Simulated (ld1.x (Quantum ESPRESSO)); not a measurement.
Pseudopotential generation for praseodymium (Pr): PAW, PBE, scalar-relativistic.

Input for ld1.x (Quantum ESPRESSO) 7.5:

```
&input
   title='Pr', zed=59., rel=1, dft='PBE', iswitch=3,
   config='[Xe] 4f3 5d0 6s2 6p0',
   nld=4, rlderiv=4.00, eminld=-10.0, emaxld=5.0, deld=0.04
 /
 &inputp
   pseudotype=3, lpaw=.true., tm=.true., lloc=-1, rcloc=1.05,
   nlcc=.true., new_core_ps=.true., rcore=0.70,
   which_augfun='BESSEL', rmatch_augfun=0.85,
   file_pseudopw='Pr.UPF', file_wfcaegen='ae.wfc', file_wfcncgen='nc.wfc', file_beta='beta', file_chi='chi', file_wfcusgen='us.wfc'
 /
8
5S  1  0   2.00   0.00  2.00  2.25  0.0
6S  2  0   2.00   0.00  2.00  2.25  0.0
5P  2  1   6.00   0.00  3.05  3.70  0.0
6P  3  1   0.00   0.00  3.05  3.70  0.0
4D  3  2  10.00   0.00  1.00  1.10  0.0
5D  4  2   0.00   0.00  1.00  1.10  0.0
4F  4  3   3.00   0.00  1.10  1.15  0.0
4F  4  3   0.00   0.90  1.10  1.15  0.0
 &test
   configts(1)='4d10 4f3 5s2 5p6 5d0 6s2 6p0'
 /
```

Command:

```bash
ld1.x < Pr.in > Pr.out
```

Resulting log (shortened: banner, matrices, multipoles, cross overlaps and the repeated all-electron block are left out):

```
Program LD1 v.7.5
     --------------------------- All-electron run ----------------------------

     Pr
     scalar relativistic calculation

     atomic number is 59.00
     dft =PBE   lsd =0 sic =0 latt =0  beta=0.20 tr2=1.0E-14
     Exchange-correlation= PBE
                           (   1   4   3   4   0   0   0)
     mesh =1255 r(mesh) =  99.23220 a.u. xmin = -7.00 dx = 0.01250
     1 Ry =  13.60569312 eV, c = 137.03599908

     n l     nl                  e(Ry)          e(Ha)          e(eV)
     1 0     1S 1( 2.00)     -3073.5350     -1536.7675    -41817.5742
     2 0     2S 1( 2.00)      -494.4535      -247.2267     -6727.3822
     2 1     2P 1( 6.00)      -442.4011      -221.2006     -6019.1736
     3 0     3S 1( 2.00)      -106.6744       -53.3372     -1451.3792
     3 1     3P 1( 6.00)       -90.1906       -45.0953     -1227.1060
     4 0     4S 1( 2.00)       -21.2035       -10.6018      -288.4886
     4 1     4P 1( 6.00)       -15.8194        -7.9097      -215.2338
     3 2     3D 1(10.00)       -67.0594       -33.5297      -912.3895
     5 0     5S 1( 2.00)        -2.8684        -1.4342       -39.0260
     5 1     5P 1( 6.00)        -1.5782        -0.7891       -21.4720
     4 2     4D 1(10.00)        -8.1219        -4.0610      -110.5042
     4 3     4F 1( 3.00)        -0.0919        -0.0459        -1.2501
     5 2     5D 1( 0.00)        -0.1487        -0.0743        -2.0230
     6 0     6S 1( 2.00)        -0.2544        -0.1272        -3.4616
     6 1     6P 1( 0.00)        -0.0915        -0.0457        -1.2446

     final scf error:  9.3E-15 reached in  35 iterations

     Etot =  -18474.668431 Ry,   -9237.334216 Ha, -251360.669226 eV

     Ekin =   19622.613744 Ry,    9811.306872 Ha,  266979.260866 eV
     Encl =  -44822.601616 Ry,  -22411.300808 Ha, -609842.562557 eV
     Eh   =    7156.830563 Ry,    3578.415282 Ha,   97373.640376 eV
     Exc  =    -431.511122 Ry,    -215.755561 Ha,   -5871.007909 eV

     normalization and overlap integrals

     s(1S/1S) =  1.000000  <r> =   0.0241  <r2> =    0.0008  r(max) =   0.0153
     s(2S/2S) =  1.000000  <r> =   0.1031  <r2> =    0.0125  r(max) =   0.0872
     s(2P/2P) =  1.000000  <r> =   0.0905  <r2> =    0.0100  r(max) =   0.0705
     s(3S/3S) =  1.000000  <r> =   0.2723  <r2> =    0.0847  r(max) =   0.2491
     s(3P/3P) =  1.000000  <r> =   0.2704  <r2> =    0.0848  r(max) =   0.2429
     s(4S/4S) =  1.000000  <r> =   0.6225  <r2> =    0.4371  r(max) =   0.5755
     s(4P/4P) =  1.000000  <r> =   0.6594  <r2> =    0.4944  r(max) =   0.6050
     s(3D/3D) =  1.000000  <r> =   0.2475  <r2> =    0.0722  r(max) =   0.2014
     s(5S/5S) =  1.000000  <r> =   1.5077  <r2> =    2.5567  r(max) =   1.3464
     s(5P/5P) =  1.000000  <r> =   1.7670  <r2> =    3.5489  r(max) =   1.5257
     s(4D/4D) =  1.000000  <r> =   0.7272  <r2> =    0.6138  r(max) =   0.6360
     s(4F/4F) =  1.000001  <r> =   1.2101  <r2> =    2.1622  r(max) =   0.6942
     s(5D/5D) =  1.000000  <r> =   3.3279  <r2> =   13.7383  r(max) =   2.2761
     s(6S/6S) =  1.000000  <r> =   4.4989  <r2> =   22.9516  r(max) =   3.8476
     s(6P/6P) =  1.000000  <r> =   6.1811  <r2> =   43.8095  r(max) =   5.1293

     ------------------------ End of All-electron run ------------------------

     --------------------- Generating PAW atomic setup --------------------

      Generating local potential from pseudized AE potential:
      Matching radius rcloc =   1.0500

      Local pseudo, rcloc= 1.049 Estimated cut-off energy=    22.48 Ry

      Computing core charge for nlcc:

       r > 0.70 : true rho core
      Core charge pseudized with two Bessel functions
      Integrated core pseudo-charge :  12.48
      Wfc-us  5S rcutus= 2.276  Estimated cut-off energy=    10.49 Ry
      Wfc-us  6S rcutus= 2.276  Estimated cut-off energy=    20.72 Ry
      Wfc-us  5P rcutus= 3.660  Estimated cut-off energy=     6.67 Ry
      Wfc-us  6P rcutus= 3.660  Estimated cut-off energy=    12.50 Ry
      Wfc-us  4D rcutus= 1.102  Estimated cut-off energy=    99.42 Ry
      Wfc-us  5D rcutus= 1.102  Estimated cut-off energy=   171.83 Ry
      Wfc-us  4F rcutus= 1.159  Estimated cut-off energy=   116.02 Ry
      Wfc-us  4F rcutus= 1.159  Estimated cut-off energy=   121.65 Ry

     Required augmentation: BESSEL   radius:    0.850000
     Suggested rho cutoff for augmentation: 209.75 Ry

     Estimated PAW energy = -846.567792 Ryd

     ------------------- End of pseudopotential generation -------------------

     Computing logarithmic derivative in   4.01980
     Computing logarithmic derivative in   4.01980
     Computing the partial wave expansion
     R is outside the sphere for l=    0 j= 0.00
     R is outside the sphere for l=    0 j= 0.00
     R is outside the sphere for l=    1 j= 0.00
     R is outside the sphere for l=    1 j= 0.00
     R is outside the sphere for l=    2 j= 0.00
     R is outside the sphere for l=    2 j= 0.00
     R is outside the sphere for l=    3 j= 0.00
     R is outside the sphere for l=    3 j= 0.00

     ---------------------- Testing the pseudopotential ----------------------

     Pr
     scalar relativistic calculation

     atomic number is 59.00   valence charge is 23.00
     dft = SLA  PW   PBX  PBC   lsd =0 sic =0 latt =0  beta=0.20 tr2=1.0E-14
     mesh =1255 r(mesh) =  99.23220 xmin = -7.00 dx = 0.01250

     n l     nl             e AE (Ry)        e PS (Ry)    De AE-PS (Ry)
     3 2     4D   1(10.00)       -8.12191       -8.12255        0.00064
     4 3     4F   1( 3.00)       -0.09188       -0.09241        0.00053
     1 0     5S   1( 2.00)       -2.86836       -2.86880        0.00044
     2 1     5P   1( 6.00)       -1.57816       -1.57881        0.00065
     4 2     5D   1( 0.00)       -0.14869       -0.14880        0.00011
     2 0     6S   1( 2.00)       -0.25442       -0.25442        0.00000
     3 1     6P   1( 0.00)       -0.09148       -0.09153        0.00005

     eps = 9.4E-16  iter = 50

     Etot =  -18474.668431 Ry,   -9237.334216 Ha, -251360.669226 eV
     Etotps =  -846.567819 Ry,    -423.283909 Ha,  -11518.141950 eV

     Ekin =     713.780905 Ry,     356.890452 Ha,    9711.483950 eV
     Encl =   -1509.616521 Ry,    -754.808261 Ha,  -20539.379123 eV
     Ehrt =     380.777057 Ry,     190.388529 Ha,    5180.735789 eV
     Ecxc =    -431.509260 Ry,    -215.754630 Ha,   -5870.982567 eV
     (Ecc =     -35.190482 Ry,     -17.595241 Ha,    -478.790894 eV)

     ---------------------- End of pseudopotential test ----------------------
```

The ghost test of this file was not conclusive. Its overlap operator is not positive definite in a basis up to 400 Ry (lowest eigenvalue s -1.26, p -1.77), so the file is unfit for use: the generalised eigenproblem breaks down once the basis is large enough, and its test numbers describe a broken file.

Generation and configuration tests took about 3.3 s on one core of a shared server CPU.

Transferability test of the new file with ld1.x, input:

```
&input
   title='Pr', zed=59., rel=1, dft='PBE', iswitch=2,
   config='[Xe] 4f3 5d0 6s2 6p0'
 /
 &test
   file_pseudo='Pr.UPF', nconf=8,
   configts(1)='4d10 4f3 5s2 5p6 5d0 6s2 6p0',
   configts(2)='4d10 4f3 5s2 5p6 5d0 6s1 6p0',
   configts(3)='4d10 4f3 5s2 5p6 5d0 6s0 6p0',
   configts(4)='4d10 4f2 5s2 5p6 5d0 6s0 6p0',
   configts(5)='4d9 4f3 5s2 5p6 5d0 6s2 6p0',
   configts(6)='4d10 4f3 5s2 5p6 5d1 6s1 6p0',
   configts(7)='4d10 4f1 5s2 5p6 5d0 6s0 6p0',
   configts(8)='4d10 4f3 5s1 5p6 5d0 6s2 6p0'
 /
```

```bash
ld1.x < Pr.test.in > Pr.test.out
```

Pseudopotential blocks of its output, shortened (energy terms left out):

```
     ---------------------- Testing the pseudopotential ----------------------

     n l     nl             e AE (Ry)        e PS (Ry)    De AE-PS (Ry)
     3 2     4D   1(10.00)       -8.12191       -8.12255        0.00064
     4 3     4F   1( 3.00)       -0.09188       -0.09241        0.00053
     1 0     5S   1( 2.00)       -2.86836       -2.86880        0.00044
     2 1     5P   1( 6.00)       -1.57816       -1.57881        0.00065
     4 2     5D   1( 0.00)       -0.14869       -0.14880        0.00011
     2 0     6S   1( 2.00)       -0.25442       -0.25442        0.00000
     3 1     6P   1( 0.00)       -0.09148       -0.09153        0.00005

     eps = 2.7E-15  iter = 44

     Etot =  -18474.668431 Ry,   -9237.334216 Ha, -251360.669226 eV
     Etotps =  -846.567818 Ry,    -423.283909 Ha,  -11518.141946 eV

     ---------------------- End of pseudopotential test ----------------------
```

The test run then stopped with an error in normalize: “negative norm?”.
